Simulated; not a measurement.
Reactions of CH7FSiSn (`F[CH2][SnH2][SiH3]`).

Program: an electronic-structure code. Geometries: PBE0-D4/def2-TZVP. ΔE: electronic, gas phase. CCSD(T)/CBS adds triple-zeta CCSD(T) − MP2 to the extrapolated MP2 energy (def2 sets, frozen cores). This one scheme is used for every species. def2 core potentials past Kr. For Sn outer-core shells are correlated without core-valence functions, which leaves a few kJ/mol of doubt a bond. One conformer a species, not always the lowest.

(1) Order these by ΔE at CCSD(T)/CBS, lowest first. (An estimate is asked.)
A. `F[CH2][SnH2][SiH3]` + H₂S → `[SiH3][SnH2][SH]` + fluoromethane
B. `F[CH2][SnH2][SiH3]` + H₂ → `F[CH2][SnH3]` + SiH₄
C. `F[CH2][SnH2][SiH3]` + `[SH][AlH][SH]` → `[SiH3][S][AlH][SH]` + `F[CH2][SnH3]`
D. `F[CH2][SnH2][SiH3]` + `N[SiH3]` → `[SiH3][NH][SnH2][SiH3]` + fluoromethane
E. `F[CH2][SnH2][SiH3]` + BH₃ → `[BH2][SnH2][CH2]F` + SiH₄
F. `F[CH2][SnH2][SiH3]` + `S=CS` → `FCC(=S)S` + `[SiH3][SnH3]`
G. `F[CH2][SnH2][SiH3]` + H₂ → `[CH3][SnH2][SiH3]` + H–F
H. `F[CH2][SnH2][SiH3]` + H₂ → `[SiH3][SnH3]` + fluoromethane

Largest T1 diagnostic: 0.018, for `S=CS`.

Answers

(1) G (-33.3 kcal/mol), A (-23.3 kcal/mol), H (-12.6 kcal/mol), D (-10.6 kcal/mol), C (-7.0 kcal/mol), F (-3.4 kcal/mol), B (+3.1 kcal/mol), E (+8.2 kcal/mol).

Wall times of runs on species here (2 to 13 atoms): PBE0-D4/def2-TZVP relaxation (18 runs), 0.15 s to 4.9 min each; PBE0-D4/def2-TZVP vibrational analysis (15 runs), 0.15 s to 5.4 min each. They ran on 2 to 4 threads of various AMD EPYC, Arm Neoverse and Intel Xeon processors (where recorded). Some hosts were shared, so the times are rough. The program was a development build.
